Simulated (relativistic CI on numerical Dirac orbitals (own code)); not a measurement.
Md⁵⁹⁺: computed level list

Calculated at this level of theory: Dirac-Coulomb-Breit CI, orbitals from a KLI potential per configuration, model QED (radiative potential, 1s self-energy scaled to tabulated hydrogen-like ionisation energies), unscaled Slater integrals (own radial code, finite nucleus).

Configurations in the expansion (outside the closed core [Ar] 3d10): 4s2 4p6 4d6, 4s2 4p6 4d5 4f, 4s2 4p5 4d7, 4s2 4p5 4d6 4f, 4s 4p6 4d7, 4s 4p6 4d6 4f, 4s2 4p6 4d5 5s, 4s2 4p6 4d4 4f 5s, 4s2 4p6 4d5 5d, 4s2 4p6 4d5 6s, 4s 4p6 4d6 5s, 4p6 4d8, 4p5 4d9, 4p5 4d8 4f, 4s2 4p6 4d4 5s2, 4s2 4p6 4d3 4f 5s2, 4s2 4p5 4d4 4f 5s2, 4s 4p6 4d4 4f 5s2. Double excitations out of closed p, d and f shells are left out; levels of such configurations are missing from the list, as are those of other unlisted configurations, and high levels can miss mixing partners.

The lowest level is 4s2 4p6 4d6 3F_4, with 42 % of that term; Hund's rules for 4s2 4p6 4d6 give 5D with J = 4, of which the calculation keeps J, while another term leads.

```tsv
No.	Configuration	Term	J	E (cm⁻¹)	%	Next component (%)	Lifetime (s)
1	4s2 4p6 4d6	3F	4	0	42	24 5D	
2	4s2 4p6 4d6	3P	2	42605	36	23 3D	4.38e+01
3	4s2 4p6 4d6	3P	0	153313	59	31 1S	9.64e-02
4	4s2 4p6 4d6	5D	3	701011	54	29 3F	1.18e-07
5	4s2 4p6 4d6	5D	4	702806	46	23 3H	1.36e-07
6	4s2 4p6 4d6	5D	1	729175	40	31 3P	1.02e-07
7	4s2 4p6 4d6	3G	5	744892	62	37 3H	6.19e-07
8	4s2 4p6 4d6	3H	6	745222	63	37 1I	8.31e-04
9	4s2 4p6 4d6	3F	2	784741	46	26 3P	2.17e-07
10	4s2 4p6 4d6	3D	3	793582	33	24 3G	3.75e-07
11	4s2 4p6 4d6	3P	0	835258	55	39 1S	1.73e-05
12	4s2 4p6 4d6	3P	1	868653	74	20 3D	2.77e-07
13	4s2 4p6 4d6	1G	4	869619	49	24 3F	7.55e-06
14	4s2 4p6 4d6	3F	3	875678	58	36 1F	5.43e-07
15	4s2 4p6 4d6	1D	2	877594	29	25 3P	1.47e-06
16	4s2 4p6 4d6	5D	2	1431784	66	21 3P	5.89e-08
17	4s2 4p6 4d6	5D	0	1447115	66	31 1S	5.25e-08
18	4s2 4p6 4d6	3H	4	1461300	41	33 3F	7.65e-08
19	4s2 4p6 4d6	5D	3	1474366	37	18 3G	7.95e-08
20	4s2 4p6 4d6	3H	5	1483951	62	37 3G	1.27e-07
21	4s2 4p6 4d6	1I	6	1501182	63	37 3H	2.24e-07
22	4s2 4p6 4d6	3F	3	1521650	43	34 3G	1.14e-07
23	4s2 4p6 4d6	3D	1	1526052	51	37 3P	9.32e-08
24	4s2 4p6 4d6	1G	4	1540402	48	39 3G	1.60e-07
25	4s2 4p6 4d6	3F	2	1548324	35	30 3P	1.41e-07
26	4s2 4p6 4d6	3F	2	1614791	62	23 3P	8.91e-08
27	4s2 4p6 4d6	3F	4	1635420	62	33 1G	1.48e-07
28	4s2 4p6 4d6	1D	2	1722449	72	12 3P	1.74e-07
29	4s2 4p6 4d6	1S	0	1822105	77	22 3P	1.33e-07
30	4s2 4p6 4d6	3P	1	2202430	57	43 5D	3.86e-08
```

Energies count from the lowest computed level; lifetimes are radiative, by E1, M1, E2, M2, E3 decay to levels of this space only.

The mean weight of the leading LS term, summed over parents, in these 30 levels is 53 %, and that of the leading jj configuration (from the same eigenvectors) 99 %, so jj coupling describes them better and the LS labels are nominal.

At this charge energies of transitions that change n are usually good to better than 1 %, and those within a shell (Δn = 0) to a few per cent.

LS names give the leading component of a level, which can be under half, so a name can repeat, a term be missing and a line seem to break the LS rules.

Timing: the run behind this took 17 s (wall time) on one thread of Arm Neoverse N1. The host was shared, so the time is rough.
